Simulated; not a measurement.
Born–Oppenheimer molecular dynamics of C3H7FSi2 (13 atoms, charge 0, multiplicity 1). It starts from a relaxed structure.

Theory: RKS PBE0/STO-3G.

```yaml
ensemble: NVT, Langevin thermostat
time_step: 0.5 fs
steps_asked: 295
set_temperature: 500 K
friction: 0.001 /fs
seed: 487901
```

First frame:

```xyz
13
Properties=species:S:1:pos:R:3
F -1.230 -1.977 -0.502
Si -0.285 -0.675 -0.173
Si 1.495 -0.589 -1.568
C -0.015 -0.333 1.629
C -0.728 0.804 1.580
C -1.247 0.930 0.138
H 2.281 0.591 -1.298
H 1.071 -0.539 -2.947
H 2.347 -1.743 -1.406
H 0.507 -0.752 2.493
H -0.922 1.531 2.382
H -0.913 1.841 -0.377
H -2.341 0.876 0.064
```

Question: How far do the bonds stretch over the last three quarters of this one trajectory? (Pairs bonded in most of those frames.)

Answer: 
```
   bond  mean (Å)  spread (Å)  shortest  longest
 F1–Si2     1.644       0.026      1.60     1.69
Si2–Si3     2.271       0.034      2.22     2.34
 Si2–C4     1.856       0.016      1.83     1.89
 Si2–C6     1.904       0.014      1.87     1.93
 Si3–H7     1.451       0.042      1.38     1.52
 Si3–H8     1.451       0.038      1.39     1.51
 Si3–H9     1.447       0.007      1.43     1.46
  C4–C5     1.343       0.016      1.32     1.37
 C4–H10     1.094       0.015      1.07     1.12
  C5–C6     1.538       0.029      1.49     1.59
 C5–H11     1.102       0.024      1.06     1.14
 C6–H12     1.100       0.012      1.07     1.13
 C6–H13     1.099       0.018      1.07     1.14
```

Pairs bonded in part of these frames only: Si2–C5 41 %.

Mean temperature of the second half: 292 K. The mean temperature of the second half is 42 % below the set value. A run of 0.15 ps of so small a system gives no equilibrium averages. Limits of this set-up: minimal basis.

Time of the run: 11 min on 1 thread of Arm Neoverse V2, with other jobs on the host, peak memory 0.099 GiB.
